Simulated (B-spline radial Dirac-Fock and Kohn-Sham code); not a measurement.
**Satellites and hypersatellites of the K lines of At⁷⁺**

System: At⁷⁺, configuration [Xe] 4f14 5d10, inside a Watson sphere of charge -7 and radius 3 Å (a model of the Madelung potential; inside it an electron's potential energy is raised by 33.6 eV).

Level of theory: relaxed Dirac-Fock hole states (ΔSCF) with Breit and QED corrections and a finite nucleus; an atomic code on a B-spline grid. Each two-hole energy is an average over J within one jj subconfiguration, not an observable level; in light atoms, where LS coupling holds, the j-resolved values are not observed lines, and for a K spectator the Kα1 hypersatellite is nearly forbidden. No correlation.

Lines without a spectator: Kα2 (K-L2) 78943.2 eV, Kα1 (K-L3) 81513.3 eV, Kβ3 (K-M2) 91719.7 eV, Kβ1 (K-M3) 92304.8 eV. Shifts in eV with one spectator hole (a dash: not computed, or left out as unreliable):

```csv
spectator hole,Kα2,Kα1,Kβ3,Kβ1
K (1s),+1221.9,+1348.6,+1592.1,+1622.2
L2 (2p1/2),+165.5,+232.8,–,+417.7
L3 (2p3/2),+106.1,+123.7,+282.4,–
M2 (3p1/2),–,+38.9,+69.2,+82.6
M3 (3p3/2),+17.35,–,+52.4,+54.3
M4 (3d3/2),+5.43,+2.40,–,–
M5 (3d5/2),-0.69,+4.35,–,–
```
